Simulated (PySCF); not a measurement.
# Property card for `[Cl][Ag]1<-[CH2]=[CH2]->1` (Ag(C2H4)Cl)

Compound: Ag(C2H4)Cl, C2H4AgCl (singlet state).
Cartesian coordinates in Å at the PBE0-D3(BJ)/def2-SVP level; atoms count from 1:
```xyz
8
C2H4AgCl angstrom
Ag    -0.010    0.015   -1.374
C     -0.382    0.554    0.792
C      0.391   -0.569    0.774
H      0.065    1.550    0.883
H     -1.471    0.494    0.883
H     -0.053   -1.566    0.850
H      1.482   -0.510    0.851
Cl    -0.022    0.032   -3.658
```

**PBE0-D3(BJ)/def2-SVP geometry optimisation, gas phase, def2 core potentials past Kr (PySCF)**

* Point group: C2v
* Rotational constants A, B, C: 24.111, 1.601, 1.533 GHz

B3LYP/def2-SVPD ground state and vertical TDDFT (core frozen in the response) (PySCF):

* Dipole moment: 7.31 D
* HOMO energy: -7.02 eV
* LUMO energy: -2.29 eV
* HOMO–LUMO gap: 4.73 eV
* Lowest singlet excitation: 3.89 eV (319 nm, f = 0.000)
* Strongest line among the 10 lowest singlet transitions: S10 at 6.37 eV (195 nm, f = 0.097)
* Lowest triplet excitation (Tamm–Dancoff): 3.84 eV
* Static isotropic polarisability: 70.1 au

**PBE0/pcSseg-1 (def2-TZVP on Ag) ground state and GIAO shieldings (PySCF)**

- Lowest Mulliken atomic charge: -0.43 e on Cl8
- Highest Mulliken atomic charge: +0.19 e on H4/H5/H6/H7
- 13C chemical shifts (computed TMS as zero) by class: 110.9 (C2/C3) ppm
- 1H chemical shifts (computed TMS as zero) by class: 5.67 (H4/H5/H6/H7) ppm
- Mayer bond orders between heavy atoms: Ag1–C2 0.43, Ag1–C3 0.43, Ag1–Cl8 0.92, C2–C3 1.57

Monoisotopic mass (most abundant isotopes): 169.9052 u.

S1 lies 0.84 eV below the HOMO–LUMO gap; its leading configuration is HOMO→LUMO, weight 0.99. With B = h/(8π²I), that is 505.379 GHz u Å² over I, the principal moments of inertia are 21.0, 315.7 and 329.7 u Å² (most abundant isotopes); the inertial defect Ic − Ia − Ib is -7.0 u Å² (zero for a rigid planar frame, negative otherwise). The largest Löwdin shares of the HOMO are 0.89 on Cl8 and 0.11 on Ag1. In wavenumbers S1 is 31400 cm⁻¹ (1 eV = 8065.54 cm⁻¹). The vertical singlet–triplet gap S1 − T1 is 0.05 eV (TDDFT singlet less Tamm–Dancoff triplet; S1: HOMO→LUMO, weight 0.99; T1: HOMO−1→LUMO, weight 0.99). The polarisability is 10.39 Å³ as a volume (1 au = 0.148185 Å³).

Atoms past krypton carry effective core potentials; spin–orbit coupling is left out. Atoms bound to Ag lack the heavy atom's spin–orbit term in their shielding, so their NMR values are less reliable.

For the TDDFT job (B3LYP/def2-SVPD), hardware: one thread of an x86-64 server, on a shared host. Cost: 12 s.
